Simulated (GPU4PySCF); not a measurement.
Al2(mu-NH2)2(OMe)4 (C4H16Al2N2O4), SMILES C[O][Al]([NH2])[O]C.C[O][Al]([NH2])[O]C (of the two monomers; the molecule is their bridged dimer), neutral, multiplicity 1.

Geometry optimised at B3LYP-D3(BJ)/def2-TZVP. The isomer is the one that the SMILES or the coordinates give; other isomers of the formula were not compared. One conformer was computed; it need not be the lowest.

These are TDA-LC-ωPBE/def2-SVPD (GPU4PySCF) values and carry that method's errors.

Vertical excitations. The molecule is in vacuum.

| state | energy (eV) | λ (nm) | f | main pairs |
|---|---|---|---|---|
| S1 | 7.29 | 170 | 0.000 | HOMO→LUMO 57 %, HOMO−1→LUMO+1 14 % |
| S2 | 7.37 | 168 | 0.005 | HOMO−1→LUMO 51 %, HOMO→LUMO+1 19 % |
| S3 | 7.40 | 168 | 0.009 | HOMO−4→LUMO 49 %, HOMO−3→LUMO+1 20 % |
| S4 | 7.41 | 167 | 0.000 | HOMO−3→LUMO 51 %, HOMO−4→LUMO+1 20 % |
| S5 | 7.49 | 166 | 0.000 | HOMO−2→LUMO 56 %, HOMO−5→LUMO+1 10 % |
| S6 | 7.67 | 162 | 0.005 | HOMO−5→LUMO 43 %, HOMO−2→LUMO+1 21 % |
| S7 | 8.00 | 155 | 0.001 | HOMO−6→LUMO 42 %, HOMO−7→LUMO+1 17 % |
| S8 | 8.03 | 154 | 0.000 | HOMO−7→LUMO 40 %, HOMO−6→LUMO+1 19 %, HOMO−1→LUMO+4 6 % |
| S9 | 8.48 | 146 | 0.006 | HOMO→LUMO+2 48 %, HOMO−1→LUMO+5 7 % |
| S10 | 8.56 | 145 | 0.000 | HOMO→LUMO+3 28 %, HOMO−4→LUMO+2 14 %, HOMO−3→LUMO+5 12 %, HOMO−1→LUMO+1 8 % |
| S11 | 8.57 | 145 | 0.000 | HOMO−1→LUMO+2 37 %, HOMO→LUMO+5 13 %, HOMO→LUMO+7 9 %, HOMO−1→LUMO+4 6 % |
| S12 | 8.62 | 144 | 0.121 | HOMO−1→LUMO+3 22 %, HOMO−3→LUMO+2 17 %, HOMO→LUMO+1 12 %, HOMO−4→LUMO+5 9 % |
| T1 | 7.07 | 175 | 0 | HOMO→LUMO 51 %, HOMO−1→LUMO+1 12 %, HOMO→LUMO+11 9 % |
| T2 | 7.14 | 174 | 0 | HOMO−1→LUMO 43 %, HOMO→LUMO+1 19 %, HOMO−1→LUMO+11 9 % |
| T3 | 7.18 | 173 | 0 | HOMO−4→LUMO 44 %, HOMO−3→LUMO+1 17 %, HOMO−4→LUMO+11 8 % |
| T4 | 7.19 | 172 | 0 | HOMO−3→LUMO 45 %, HOMO−4→LUMO+1 18 %, HOMO−3→LUMO+11 8 % |
Triplets are in the Tamm–Dancoff approximation.
